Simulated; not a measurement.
An input meant for Cu(CO)(vinyl) (C₃H₃CuO) (charge 0, singlet).

```yaml
crystal:
  periodic: [false, false, false]
  atoms:
    - {symbol: Cu, position_ang: [-0.092154, -0.406020, 1.036749]}
    - {symbol: C, position_ang: [-0.097086, -0.377294, 2.842245]}
    - {symbol: O, position_ang: [-0.103601, -0.353435, 3.981567]}
    - {symbol: C, position_ang: [-0.092086, -0.422278, -0.857359]}
    - {symbol: C, position_ang: [0.156809, 0.653344, -1.633187]}
    - {symbol: H, position_ang: [-0.304857, -1.348849, -1.419628]}
    - {symbol: H, position_ang: [0.384379, 1.644481, -1.216603]}
    - {symbol: H, position_ang: [-0.042154, -0.406020, 1.336749]}
basis:
  gaussian: {orbitals: STO-3G}
hamiltonian: {xc: {name: wB97X}}
scf: {omitted_lower_state_checks: [starts]}
```

```sh
$ dft run in.yaml --threads 4 --pin off --events-out ev --progress --plain --max-ram 3916MiB
```

It prints (some lines left out):

```
Functional definition: wB97X
481 factors; integrals over basis functions are off by at most 1.1e-3 eV
162 factors; integrals over basis functions are off by at most 3.6e-6 eV
mean field evaluation 1: about -48642.1830 eV, gradient 4.4e2 eV
mean field evaluation 2: about -48497.0184 eV, gradient 2.2e2 eV
mean field evaluation 4: about -48317.7239 eV, gradient 4.2e2 eV
mean field evaluation 8: about -48985.7157 eV, gradient 5.6e1 eV
mean field evaluation 16: about -48994.7478 eV, gradient 2.9e0 eV
mean field evaluation 32: about -48994.7882 eV, gradient 2.4e-5 eV
mean field -48994.78817072 eV, -1800.5252554138 hartree, gradient 7.5e-6 eV, S^2 0.000000; 0 other end points of the search recorded, 0 dependent functions left out
reference -48994.78815143 eV, -1800.5252547048 hartree; 29, 29 occupied and 12, 12 virtual orbitals, 481 factors
Total energy: -48994.78815143 eV, -1800.5252547048 hartree
Checks for a lower state left out: starts
```

Problem. What is wrong with this run?

Solution. One atom was put on top of another. The run converged. The result belongs to that input, not to the species as meant.

Timing: the calculation behind this (8 atoms in its input) took 4.5 s of wall time on 4 threads of Arm Neoverse V2. The host was shared with other jobs. The program was a development build.
